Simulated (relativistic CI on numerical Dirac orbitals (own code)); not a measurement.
**Bk4+ (5f7) in a crystal field**

Calculated by Dirac-Coulomb-Breit CI, separate exchange-only KLI orbitals for each configuration, QED by a radiative potential, valence Slater integrals scaled by 0.75, one configuration in a parametric crystal field (own radial code).

Field parameters in Wybourne normalisation; cubic f-shell fields have B⁴₄ = √(5/14) B⁴₀ and B⁶₄ = −√(7/2) B⁶₀. The field is a parameter set, without covalency.

S is read from ⟨S²⟩ = S(S + 1).

Powder χT (cm³ K mol⁻¹) by Van Vleck's formula, with temperature-independent terms:

```csv
Field,2 K,5 K,10 K,20 K,50 K,100 K,200 K,300 K
"D3h, B20 = -1370, B40 = -1820, B60 = -130, B66 = -700 cm⁻¹",4.32,5.14,6.02,6.68,7.05,7.12,7.14,7.15
"Oh, B40 = -3540, B60 = 1560 cm⁻¹",5,6.08,6.37,6.7,7.01,7.1,7.13,7.14
```

Question: For D3h, B20 = -1370, B40 = -1820, B60 = -130, B66 = -700 cm⁻¹: what effective moment follows at 300 K?

Answer: μ_eff = √(8χT) = 7.56 μB. The LS value g√(J(J + 1)) of the free ion's 8S°_7/2 level is 7.94 μB. The level holds only 72 % of that term, so intermediate coupling accounts for much of any difference.
